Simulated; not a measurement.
Input (PBE0/def2-QZVPP):
A basis named .json is the Basis Set Exchange file of that set.

Input:
```yaml
crystal:
  periodic: [false, false, false]
  atoms:
    - {symbol: Te, position_ang: [0.27704436, 2.05651529, -1.62507835]}
    - {symbol: Ge, position_ang: [-0.02514956, 0.03147031, -0.04129433]}
    - {symbol: Te, position_ang: [-1.79171471, 0.43751214, 1.80487910]}
    - {symbol: Te, position_ang: [-0.69883399, -2.17751113, -1.21529540]}
    - {symbol: Te, position_ang: [2.25758432, -0.37281436, 1.10816198]}
    - {symbol: H, position_ang: [-1.26150796, 1.87655128, -2.23408159]}
    - {symbol: H, position_ang: [-1.25232756, 1.98906016, 2.07235114]}
    - {symbol: H, position_ang: [-2.01437372, -1.45710967, -1.93834828]}
    - {symbol: H, position_ang: [3.04083579, -0.48805285, -0.35720384]}
basis:
  gaussian:
    orbitals: def2-QZVPP.json
hamiltonian:
  xc: {name: PBE0}
```

End of the output:

```
integrals: 1.35 GiB planned
2700 factors; their error is unknown
0.61 GiB of the device are held for the grids
6.13 GiB of device memory are held for the factors and their scratch space
mean field: 7.25 GiB planned
mean field evaluation 1: about -85754.4220 eV, gradient 1.8e1 eV
mean field evaluation 2: about -85754.5168 eV, gradient 2.2e1 eV
mean field evaluation 4: about -85754.9347 eV, gradient 1.3e0 eV
mean field evaluation 8: about -85754.9359 eV, gradient 5.3e-2 eV
mean field evaluation 16: about -85755.1920 eV, gradient 1.3e-4 eV
mean field -85755.19204730 eV, -3151.4451807814 hartree, gradient 5.2e-5 eV, S^2 0.000000; 0 other end points of the search recorded, 0 dependent functions left out
reference -85755.19208837 eV, -3151.4451822906 hartree; 66, 66 occupied and 471, 471 virtual orbitals, 2700 factors
Total energy: -85755.19208837 eV, -3151.4451822906 hartree
```
